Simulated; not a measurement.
Results of a calculation; reference values are marked as such.
Lr46+, configuration [Kr] 4d10 4f11.

Code: a radial shooting solver on a logarithmic mesh with Libxc functionals. Model: scalar-relativistic Kohn-Sham, exchange-only LDA, spin-polarised, spherical densities, point nucleus; open shells are filled with parallel spins first (spin-orbit coupling, left out, can overturn this in heavy ions).

Energy parts (hartree):
| part | energy |
|---|---|
| total | -36265.3961 |
| kinetic | 45709.7757 |
| electron-nucleus | -90435.2608 |
| Hartree | 8939.1825 |
| exchange | -479.0934 |

Orbitals (lengths in bohr, moments of r in powers of bohr; r(max) is where P^2 peaks):
orbital,occ.,eigenvalue (hartree),r(max)
1s down,1,-5738.046,0.006458
1s up,1,-5738.046,0.006458
2s up,1,-1178.229,0.04003
2s down,1,-1178.217,0.04003
2p up,3,-944.6293,0.03566
2p down,3,-944.6178,0.03566
3s up,1,-357.4179,0.1144
3s down,1,-357.2354,0.1144
3p up,3,-294.1194,0.1204
3p down,3,-293.9179,0.1203
3d up,5,-249.6123,0.09891
3d down,5,-249.4496,0.09887
4s up,1,-142.4609,0.2509
4s down,1,-142.1953,0.2509
4p up,3,-121.2087,0.2729
4p down,3,-120.9663,0.2730
4d up,5,-103.9418,0.2729
4d down,5,-103.7033,0.2730
4f up,7,-87.56916,0.2279
4f down,4,-87.29145,0.2280

The highest occupied level is 4f down at -2375.3 eV. For comparison, the ionisation energy in NIST's Atomic Spectra Database is 2290 eV (theoretical). In exact Kohn-Sham theory the highest level is minus the ionisation energy, but local and semilocal functionals leave it too shallow, through self-interaction and a potential that decays too fast; potentials with the right tail come closer. The density falls to 0.001 e/bohr^3 at r = 0.89 bohr. Summed over all electrons, <r^2> = 2.899 bohr^2, which gives a Langevin (diamagnetic) susceptibility term of -2.3 x 10^-6 cm^3/mol.

Timing: the calculation behind this needed 0.24 s on one thread (processor not recorded).
